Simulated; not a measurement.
The structure below was handed to an optimiser as a first guess. Si8, start arrangement: linear chain.

```xyz
8

Si     0.0000     0.0000    -7.6734
Si     0.0000     0.0000    -5.4810
Si     0.0000     0.0000    -3.2886
Si     0.0000     0.0000    -1.0962
Si     0.0000     0.0000     1.0962
Si     0.0000     0.0000     3.2886
Si     0.0000     0.0000     5.4810
Si     0.0000     0.0000     7.6734
```
Charge 0, spin multiplicity 1.

Calculation: B3LYP (VWN5)/def2-SVP, restricted.

After 5 energy evaluations the energy has fallen by 7.03 kcal/mol and the network of the start is kept, and the end is a linear chain Si–Si–Si–Si–Si–Si–Si–Si. The end point (D∞h): saddle of order 5 or more (227i, 211i, 174i, 89i, 73i, 30i, 14i cm⁻¹; values under 40i may be noise). The lowest imaginary mode moves mainly Si4, Si5, Si6, Si3. The symmetry of the start probably held the run here.
Displaced along the imaginary mode, the structure relaxes by a further 81.5 kcal/mol and now the atoms rearrange to a network that is planar, 9 bonds (6 Si with 2 neighbours, 2 Si with 3 neighbours). Newly counted as bonds: Si1–Si3 (4.30 → 2.45 Å), Si6–Si8 (4.30 → 2.45 Å). The end point (C2h): first-order saddle, 97i cm⁻¹ (smaller imaginary values count as noise). The lowest imaginary mode moves mainly Si4, Si5.
Displaced along the imaginary mode, the structure relaxes by a further 70.4 kcal/mol and now the atoms rearrange to a network that is three-dimensional, 11 bonds (2 Si with 2 neighbours, 6 Si with 3 neighbours). Newly counted as bonds: Si1–Si4 (4.54 → 2.33 Å), Si5–Si8 (4.54 → 2.33 Å). The end point (C2h): minimum.

Final geometry:
Bond lengths (Å): Si1–Si2 2.295, Si1–Si3 2.495, Si1–Si4 2.328, Si2–Si3 2.295, Si3–Si4 2.328, Si4–Si5 2.295, Si5–Si6 2.328, Si5–Si8 2.328, Si6–Si7 2.295, Si6–Si8 2.495, Si7–Si8 2.295; angles (°): Si2–Si1–Si3 57.1, Si2–Si1–Si4 114.6, Si3–Si1–Si4 57.6, Si1–Si2–Si3 65.8, Si1–Si3–Si2 57.1, Si1–Si3–Si4 57.6, Si2–Si3–Si4 114.6, Si1–Si4–Si3 64.8, Si1–Si4–Si5 125.3, Si3–Si4–Si5 125.3, Si4–Si5–Si6 125.3, Si4–Si5–Si8 125.3, Si6–Si5–Si8 64.8, Si5–Si6–Si7 114.6, Si5–Si6–Si8 57.6, Si7–Si6–Si8 57.1, Si6–Si7–Si8 65.8, Si5–Si8–Si6 57.6, Si5–Si8–Si7 114.6, Si6–Si8–Si7 57.1.

Another start of this set ends 21.0 kcal/mol lower at this level (three-dimensional, 16 bonds (2 Si with 3 neighbours, 4 Si with 4 neighbours, 2 Si with 5 neighbours); C2). The multiplicity was held at 1; other spin states were not compared, and one may lie lower. At the first point: This linear structure has bending modes that are not degenerate, as happens for one component of a Π or Δ state; one real determinant describes such a state only in part, and the triplet of the same configuration is expected lower. Bonds are judged by distance (1.2 times the sum of covalent radii, 1.32 for bridging hydrogen, 1.5 where pieces are held stiffly; atoms across a flat four-ring of two O, N, S or halogen bridges, and doubly bridged s-block atoms, are not joined).

The first relaxation and Hessian took very roughly 5 core-minutes.
